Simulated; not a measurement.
CH₃Se₂, charge -1, singlet, at a GFN2-xTB geometry (a state made from the parent by changing its charge) (a gas-phase anion, which may not be bound at this level); the program with HF/def2-SV(P).

The input:
Input:
```yaml
crystal:
  periodic: [false, false, false]
  atoms:
    - {symbol: C, position_ang: [-2.10139081, -0.41470336, 0.07274637]}
    - {symbol: Se, position_ang: [-0.57385722, 0.81486359, -0.08153348]}
    - {symbol: Se, position_ang: [1.15377008, -0.68584014, 0.05986510]}
    - {symbol: H, position_ang: [-2.03402673, -0.93766532, 1.02503713]}
    - {symbol: H, position_ang: [-3.01751918, 0.17020105, 0.02080586]}
    - {symbol: H, position_ang: [-2.05714656, -1.13111290, -0.74559625]}
basis:
  gaussian:
    orbitals: def2-SV_P_.json
hamiltonian:
  xc: hf
total_charge: -1
accuracy: high
```
The basis file holds def2-SV(P) in the JSON format of the Basis Set Exchange.

It wrote (shortened):

```
Functional definition: HF
1631 factors; integrals over basis functions are off by at most 1.9e-8 eV
mean field evaluation 1: about -131665.5423 eV, gradient 2.1e1 eV
mean field evaluation 2: about -131665.9515 eV, gradient 2.2e1 eV
mean field evaluation 4: about -131667.7652 eV, gradient 2.5e0 eV
mean field evaluation 8: about -131667.8067 eV, gradient 1.9e-1 eV
mean field evaluation 16: about -131667.8071 eV, gradient 1.3e-8 eV
mean field -131667.80710953 eV, -4838.7026636301 hartree, gradient 1.2e-8 eV, S^2 0.000000; 0 other end points of the search recorded, 0 dependent functions left out
reference -131667.80710953 eV, -4838.7026636301 hartree; 39, 39 occupied and 45, 45 virtual orbitals, 1631 factors
Total energy: -131667.80710953 eV, -4838.7026636301 hartree
```
